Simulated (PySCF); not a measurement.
## Where the electron goes

InMe2(trop), C9H11InO2.
Structure used (PBE0-D3(BJ)/def2-SVP), in Å, numbered top down from 1:
```
atom  x, y, z in Å
In1    1.7451    0.0548    1.6085
C2     0.8799    0.0659    3.5749
H3    -0.0571    0.6403    3.5455
H4     1.5523    0.5106    4.3216
H5     0.6496   -0.9670    3.8754
C6     3.6720    0.0614    0.6596
H7     3.6652   -0.6730   -0.1587
H8     4.4805   -0.1872    1.3608
H9     3.8615    1.0582    0.2351
O10    0.4476    1.3235    0.3651
C11   -0.3916    0.7352   -0.3892
C12   -1.2564    1.5232   -1.1810
C13   -2.2545    1.1783   -2.0829
C14   -2.7056   -0.0782   -2.4807
C15   -2.2247   -1.3070   -2.0338
C16   -1.2197   -1.5913   -1.1187
C17   -0.3757   -0.7515   -0.3583
O18    0.4738   -1.2890    0.4216
H19   -1.0809    2.5924   -1.0317
H20   -2.7605    2.0301   -2.5488
H21   -3.5152   -0.1024   -3.2142
H22   -2.7094   -2.1886   -2.4655
H23   -1.0188   -2.6490   -0.9262
```

Level of theory: PySCF 2.14.0, density-fitted response routines, TDDFT PBE0/def2-SVPD, vertical, gas phase, core orbitals frozen in the response, def2 core potentials past Kr. Spin–orbit coupling is left out.

Kohn–Sham orbitals with the atoms that hold most of them (Löwdin shares over 4%, at most four atoms; ? is withheld):

| orbital | ε (eV) | atoms |
| --- | --- | --- |
| LUMO+2 | -0.10 | In1 56%, C6 8%, C2 8% |
| LUMO+1 | -1.76 | C17 15%, C11 15%, C14 14%, C12 11% |
| LUMO | -1.85 | ? |
| HOMO | -6.23 | ? |
| HOMO-1 | -7.45 | C2 26%, C6 26%, In1 16% |
| HOMO-2 | -7.94 | O18 21%, O10 21%, In1 11%, C11 8% |
| HOMO-3 | -7.99 | C16 17%, C12 17%, C13 17%, C15 17% |

Q: Give the leading atoms of the HOMO.

A: O10 (bonded to C and In) 14%; O18 (bonded to C and In) 14%; C14 (bonded to 2 C and H) 14%; C12 (bonded to 2 C and H) 10%. By element: oxygen 28%, carbon 24% or more.

Q: Which atoms hold the LUMO, and with what shares?

A: C13 (bonded to 2 C and H) 18%; C15 (bonded to 2 C and H) 18%; C16 (bonded to 2 C and H) 11%; C12 (bonded to 2 C and H) 11%.

Q: The HOMO–LUMO gap is 4.38 eV. Where does the response calculation put the lowest singlet, and from which orbitals?

A: S1 is at 3.70 eV (f = 0.072), 0.68 eV below the gap, made of HOMO→LUMO (94%). Without the coupling terms of the response equations the lowest excitation would equal the gap.

Q: Give energy, strength and leading configuration of S1, S2, S3, S4, S5 and S6, and follow the Löwdin shares of the leading atoms from the occupied to the empty orbital.

A: 
- S1 (3.70 eV, f 0.072), HOMO→LUMO (94%): O10 14% → at most 11%, O18 14% → at most 11%, C13 at most 10% → 18%, C15 at most 10% → 18%
- S2 (3.97 eV, f 0.211), HOMO→LUMO+1 (91%): O10 14% → at most 11%, O18 14% → at most 11%, C17 at most 10% → 15%, C11 at most 10% → 15%
- S3 (4.74 eV, f 0.0001), HOMO-2→LUMO+1 (92%): O18 21% → at most 11%, O10 21% → at most 11%, C17 at most 8% → 15%, C11 8% → 15%
- S4 (4.78 eV, f 0.0000), HOMO-2→LUMO (91%): O18 21% → at most 11%, O10 21% → at most 11%, C13 at most 8% → 18%, C15 at most 8% → 18%
- S5 (4.86 eV, f 0.0035), HOMO-1→LUMO (93%): C2 26% → at most 11%, C6 26% → at most 11%, C13 at most 4% → 18%, C15 at most 4% → 18%
- S6 (4.92 eV, f 0.0023), HOMO-1→LUMO+1 (96%): C2 26% → at most 11%, C6 26% → at most 11%, C17 at most 4% → 15%, C11 at most 4% → 15%

Löwdin shares depend on the basis, the more so with diffuse functions.

The run took 62 s wall, 2.5 min CPU (grids of density and orbitals included) on an AMD EPYC 9R45 with 2 threads, no GPU, shared host with 96 logical CPUs at a one-minute load of 15, and the process peaked at 2.3 GiB of memory.

One conformer stands for the species.
